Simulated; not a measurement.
Values are calculated unless marked as measured or tabulated.
Species: P4+. Configuration: [He] 2s1 2p6 3s1 3p1 (not the ground configuration).

Level of theory: scalar-relativistic Kohn-Sham, OLYP, spin-unpolarised, spherical densities, finite nucleus; Fermi nuclear charge, rms radius 3.1889 fm (a radial shooting solver on a logarithmic mesh with Libxc functionals).

Energy parts (eV):
| part | energy |
|---|---|
| total | -9006.600 |
| kinetic | 9037.160 |
| electron-nucleus | -20715.352 |
| Hartree | 3235.760 |
| exchange-correlation | -564.168 |

Orbitals (lengths in bohr, moments of r in powers of bohr; r(max) is where P^2 peaks; r(90%) holds 90 % of the orbital's charge):
\begin{tabular}{lrrrrrr}
orbital & occ. & eigenvalue (eV) & r(90%) & <r^2> & r(max) & <r^4> \\ \hline
1s & 2 & -2173.851 & 0.185 & 0.01442 & 0.06762 & 0.0005378 \\
2s & 1 & -251.9250 & 0.788 & 0.3025 & 0.4133 & 0.1638 \\
2p & 6 & -203.5093 & 0.769 & 0.2683 & 0.3473 & 0.1516 \\
3s & 1 & -63.7966 & 2.24 & 2.641 & 1.370 & 10.64 \\
3p & 1 & -52.4925 & 2.43 & 3.044 & 1.441 & 14.65 \\
3d & 0 & -37.1301 & 2.78 & 3.713 & 1.479 & 24.06 \\
4s & 0 & -27.7788 & 4.55 & 11.70 & 3.168 & 188.7 \\
4p & 0 & -24.0327 & 4.90 & 13.46 & 3.393 & 253.4 \\
\end{tabular}

The highest occupied level is 3p at -52.493 eV. The electron density at the nucleus is 2315 e/bohr^3 (large components only). Summed over all electrons, <r^2> = 7.625 bohr^2, which gives a Langevin (diamagnetic) susceptibility term of -6.04 x 10^-6 cm^3/mol. The density falls to 0.001 e/bohr^3 at r = 2.97 bohr.

The calculation behind this took 0.09 s on one thread (processor not recorded).
